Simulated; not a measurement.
Reactions of C$_{2}$H$_{8}$AlNO, SMILES `C[CH2][Al]([NH2])[OH]`.

Calculated with an electronic-structure code (gas phase, PBE0-D4/def2-TZVP geometries, no zero-point term in ΔE). CBS: MP2 limit from def2 TZ/QZ plus the TZ coupled-cluster correction, frozen cores. This one scheme is used for every species. DFT in def2-TZVPP. For Ti outer-core shells are correlated without core-valence functions, which leaves a few kJ/mol of doubt a bond. Scalar relativity is left out up to krypton. Each species was taken in one conformer, which may not be the lowest.

```tsv
reaction	ωB97X-V (kJ/mol)	CCSD(T)/CBS(def2) (kJ/mol)
`C[CH2][Al]([NH2])[OH]` + H₂ → `[CH3][Al]([NH2])[OH]` + CH₄	-87	-86
`C[CH2][Al]([NH2])[OH]` + NH₃ → `C[CH2][Al]([NH2])[NH2]` + H₂O	52	49
`C[CH2][Al]([NH2])[OH]` → `[NH2][AlH][OH]` + `C=C`	142	132
`C[CH2][Al]([NH2])[OH]` + `[OH][Ti]([F])([F])[F]` → `CC[O][Ti]([F])([F])[F]` + `[NH2][AlH][OH]`	43	47
```

Largest T1 diagnostic: 0.023, for `[OH][Ti]([F])([F])[F]`.

Wall-clock times of runs on species here: PBE0-D4/def2-TZVP vibrational analysis (11 runs), 0.15 s to 2.7 min each. They ran on 2 to 4 threads of AMD EPYC 7R13 or Arm Neoverse V2 (where recorded), plus one NVIDIA H100 GPU for one of the runs. Some shared hosts and GPUs; development build.
